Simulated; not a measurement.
Coupled-cluster diagnostics for the cluster FeF2.

Geometry of the singlet (r2SCAN-D4/def2-TZVP):

```xyz
3

Fe   -0.0001   -0.0001    0.0002
F     1.5773   -0.1135    0.6181
F    -1.5772    0.1136   -0.6182
```

Correlated methods freeze 7 core orbitals; core or outer-core shells of Fe are correlated, in sets that lack core-valence functions. In CCSD on the charge -1 doublet the largest single amplitude is 0.23, so its Hartree–Fock determinant may place the open shell otherwise than the density functionals do. The geometry of the singlet was relaxed on an unsound state (restricted singlet, unstable towards broken spin symmetry). The structure comes from a short search, and lower isomers may exist.

Geometry of the charge 0 quintet (r2SCAN-D4/def2-TZVP):

Cartesian coordinates in Å:
```
Fe 0.000 0.000 0.000
F -1.267 0.800 -0.892
F 1.267 -0.801 0.892
```

Problem. Estimate the CCSD(T) correlation energy, the shares of MP2 and (T), T1 and the reference's ⟨S²⟩ for: charge 0, singlet, own geometry in def2-TZVPP; charge 0, singlet, own geometry in def2-TZVPD; charge 0, quintet, own geometry in def2-TZVPP; charge 1, doublet, vertical in def2-TZVPP; charge -1, doublet, vertical in def2-TZVPD; and the rough time on 4 threads of AMD EPYC 7R43 on a shared host.

Solution. 
```json
{"state": "charge 0, singlet, own geometry", "basis": "def2-TZVPP", "correlation (eV)": "-30.296", "MP2 share (%)": "96.4", "(T) share (%)": "3.4", "T1": "0.037", "⟨S²⟩ (pure)": "0.00 (0.00)", "wall time": "2.6 min", "remarks": "restricted SCF unstable"}
{"state": "charge 0, singlet, own geometry", "basis": "def2-TZVPD", "correlation (eV)": "-27.366", "MP2 share (%)": "96.5", "(T) share (%)": "3.4", "T1": "0.033", "⟨S²⟩ (pure)": "0.00 (0.00)", "wall time": "3 min", "remarks": "restricted SCF unstable"}
{"state": "charge 0, quintet, own geometry", "basis": "def2-TZVPP", "correlation (eV)": "-28.759", "MP2 share (%)": "98.1", "(T) share (%)": "2.7", "T1": "0.023", "⟨S²⟩ (pure)": "6.01 (6.00)", "wall time": "16 s", "remarks": "–"}
{"state": "charge 1, doublet, vertical", "basis": "def2-TZVPP", "correlation (eV)": "-29.769", "MP2 share (%)": "92.2", "(T) share (%)": "5.1", "T1": "0.053", "⟨S²⟩ (pure)": "2.51 (0.75)", "wall time": "51 s", "remarks": "flagged by the program, large T1 (0.053), spin-contaminated (⟨S²⟩ 2.51)"}
{"state": "charge -1, doublet, vertical", "basis": "def2-TZVPD", "correlation (eV)": "-28.581", "MP2 share (%)": "93.0", "(T) share (%)": "4.6", "T1": "0.064", "⟨S²⟩ (pure)": "2.48 (0.75)", "wall time": "66 s", "remarks": "flagged by the program, large T1 (0.064), spin-contaminated (⟨S²⟩ 2.48)"}
```
Customary marks for T1 are 0.02 (closed shells), 0.045 (open shells) and about 0.05 (3d metals). T1 exceeds 0.02 in 5 of 5 rows and 0.045 in 2; the higher it lies, the less the single-reference result can be trusted.
